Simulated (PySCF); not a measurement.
SMILES CC(=O)CC=O (GFN2-xTB optimised geometry):

```
12

C     -0.613    -1.232    -0.033
C      0.247    -0.007     0.000
O      1.447    -0.007     0.000
C     -0.554     1.302     0.000
C     -0.952     1.547    -1.430
O     -1.874     1.007    -1.975
H     -0.013    -2.111    -0.253
H     -1.395    -1.110    -0.781
H     -1.091    -1.362     0.936
H     -1.447     1.169     0.609
H      0.070     2.111     0.373
H     -0.293     2.248    -1.970
```

Method: B3LYP/def2-TZVP run with PySCF.

Problem. What are the frontier orbital energies and the dipole moment?

Solution. HOMO-2 -10.38 eV, HOMO-1 -7.83 eV, HOMO -7.32 eV, LUMO -1.86 eV, LUMO+1 -0.52 eV; dipole moment 1.87 D.

On the same geometry PBE/def2-TZVP in PySCF gives HOMO-2 -9.19 eV, HOMO-1 -6.43 eV, HOMO -5.99 eV, LUMO -2.69 eV, LUMO+1 -1.43 eV; dipole moment 1.78 D.

Meta-Löwdin charges at B3LYP/def2-TZVP: C1 -0.39, C2 0.41, O3 -0.40, C4 -0.30, C5 0.30, O6 -0.39, H7 0.13, H8 0.15, H9 0.14, H10 0.14, H11 0.13, H12 0.08.
